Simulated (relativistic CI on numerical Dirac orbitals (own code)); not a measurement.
## Slater and spin-orbit integrals, Rn48+

Method of calculation: Dirac-Coulomb-Breit CI, orbitals from a KLI potential per configuration, model QED (radiative potential, 1s self-energy scaled to tabulated hydrogen-like ionisation energies), unscaled Slater integrals (own radial code, finite nucleus).

Slater integrals F^k, G^k are unscaled and averaged over j, outside the closed core [Ar] 3d10; ζ comes from projecting the Hamiltonian with its Breit term on Σ l·s of the shell.

- 4s²4p⁶4d²: F^2(4d,4d) = 297400, F^4(4d,4d) = 202770, ζ(4d) = 135850 cm⁻¹; <r>(4d) = 0.3356, <r^2>(4d) = 0.1289 (bohr units).
- 4s²4p⁶4d4f: ζ(4d) = 135710, F^2(4d,4f) = 300720, F^4(4d,4f) = 195060, G^1(4d,4f) = 293280, G^3(4d,4f) = 207170, G^5(4d,4f) = 153760, ζ(4f) = 27036 cm⁻¹; <r>(4d) = 0.3358, <r^2>(4d) = 0.129, <r>(4f) = 0.3088, <r^2>(4f) = 0.1075 (bohr units).
- 4s²4p⁵4d³: ζ(4p) = 1.0978e+06, F^2(4d,4d) = 297340, F^4(4d,4d) = 202730, F^2(4p,4d) = 296740, G^1(4p,4d) = 365250, G^3(4p,4d) = 234640, ζ(4d) = 135410 cm⁻¹; <r>(4p) = 0.3367, <r^2>(4p) = 0.1286, <r>(4d) = 0.3356, <r^2>(4d) = 0.1289 (bohr units).

**Question.** Give the Racah parameters of the d shell in 4s²4p⁶4d².

**Answer.** B = F²/49 − 5F⁴/441 = 3770 cm⁻¹ and C = 35F⁴/441 = 16093 cm⁻¹.

Averages of the first 10 configurations, taken without configuration mixing, which lowers the lowest level and can move excited configurations by several eV; other configurations of the list can lie among them:

```csv
Configuration,Parity,States,Average energy above the lowest level (eV)
4s²4p⁶4d²,even,45,57.0
4s²4p⁶4d4f,odd,140,327.8
4s²4p⁵4d³,odd,720,360.6
4s²4p⁵4d²4f,even,3780,628.4
4s4p⁶4d³,even,240,645.6
4s4p⁶4d²4f,odd,1260,913.7
4s²4p⁶4d5s,even,20,827.6
4s²4p⁶4f5s,odd,28,1097.7
4s²4p⁶4d5p,odd,60,951.9
4s²4p⁶4f²,even,91,602.0
```

Run time: the run behind this needed 2 s of wall time on one thread of Intel Xeon Platinum 8259CL (Skylake/Cascade Lake). The host was shared with other jobs.
